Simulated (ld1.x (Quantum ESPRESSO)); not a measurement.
## Building the TM potential for phosphorus (P) (PBE, scalar-relativistic).

ld1.x (Quantum ESPRESSO) 7.5 input, shortened:

```
&input
   title='P', zed=15., rel=1, dft='PBE', iswitch=3,
   config='[Ne] 3s2 3p2 3d-2'
 /
 &inputp
   pseudotype=2, tm=.true., lloc=-2, rcloc=1.80,
   nlcc=.true.
 /
3
3S  1  0   2.00   0.00  1.65  1.65  0.0
3P  2  1   2.00   0.00  1.90  1.90  0.0
3D  3  2  -2.00   0.10  1.45  1.45  0.0
 &test
   configts(1)='3s2 3p2'
 /
```

All-electron outer shells of the reference configuration (PBE, scalar-relativistic, ld1.x):

```json
{"shell": "3s", "level (eV)": "-23.29", "outermost node (bohr)": "0.65", "outermost maximum (bohr)": "1.56"}
{"shell": "3p", "level (eV)": "-14.22", "outermost node (bohr)": "0.64", "outermost maximum (bohr)": "1.76"}
```

Q: Estimate the cutoffs (Ry, on a coarse ladder) from which the occupation-weighted sum of valence levels, in a spherical-Bessel basis at the reference potential, stays within 10 and 1 mRy of its value at 400 Ry.

A: 21 Ry and 50 Ry.

Q: What does a ghost test show?

A: No extra level below or beside the all-electron valence levels (s, p, d, f tested).

Q: Which valence shell sets the plane-wave cutoff?

A: 3s: its level needs 45 Ry to come within 1 mRy, against 18 Ry for 3p.

Q: Tests: 3s2 3p3; 3s2 3p1; 3s2 3p0; 3s0 3p5; 3s1 3p4; 3s1 3p0; 3s2 3p2.5. Which has the largest error in its energy relative to the reference configuration, and how large is it?

A: 3s1 3p0, with +147 meV (all-electron minus pseudo) on +100.89 eV.

The run behind this needed 0.96 s on one thread (processor not recorded).
